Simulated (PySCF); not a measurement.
H$_{7}$NOSi$_{2}$ (SMILES N[SiH2]O[SiH3]), singlet, geometry from GFN2-xTB.

Input for PySCF:
```python
from pyscf import gto, scf, dft, solvent

mol = gto.Mole()
mol.atom = '''
    Si    1.887560    0.065255    0.224298
    O     0.422460    0.097958   -0.452808
    Si   -1.164996   -0.219062   -0.548612
    N    -1.856743    0.168910    0.978661
    H     2.262230   -1.324796    0.478950
    H     2.748047    0.700401   -0.771113
    H     1.841100    0.828013    1.473183
    H    -1.577261    0.595593   -1.694602
    H    -1.372409   -1.651080   -0.738341
    H    -1.557279    1.010925    1.444349
    H    -2.842800    0.028212    1.119811
'''
mol.basis = '6-31g'
mol.charge = 0
mol.spin = 0
mol.verbose = 3
mol.build()

mf = dft.RKS(mol)
mf.xc = 'm062x'
mf = mf.PCM()
mf.with_solvent.method = 'IEF-PCM'
mf.with_solvent.eps = 8.93
mf.with_solvent.vdw_scale = 1.0
mf.kernel()
```

Question: What does this run give for the HOMO energy, dipole moment, Mulliken (on the basis functions themselves) charges in atom order, HOMO-LUMO gap?

Answer: 
- HOMO energy: -8.38 eV
- dipole moment: 1.75 D
- Mulliken (on the basis functions themselves) charges in atom order: Si1 0.93, O2 -1.05, Si3 1.18, N4 -1.07, H5 -0.14, H6 -0.13, H7 -0.14, H8 -0.17, H9 -0.15, H10 0.37, H11 0.36
- HOMO-LUMO gap: 9.95 eV
